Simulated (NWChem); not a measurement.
|  | SMILES | formula | geometry optimised at |
|---|---|---|---|
| A | C1=N[SiH2][SiH2]O1 | CH5NOSi2 | B3LYP/6-31G* (spherical d) |
| B | CO/C=N/[SiH3] | C2H7NOSi | PBE0/def2-SVP |
| C | O=C(O)[SiH](F)F | CH2F2O2Si | B3LYP/6-31G* (spherical d) |
| D | C#CC(Cl)=C=C | C5H3Cl | PBE-D3(BJ)/def2-SVP |

**Question.** Rank by dipole moment, lowest first, as NWChem gives it at PBE/6-31G*. Flexible species stand in one conformer each, which need not be the lowest.

**Answer.** B (1.13 D), A (1.41 D), D (1.92 D), C (2.49 D)
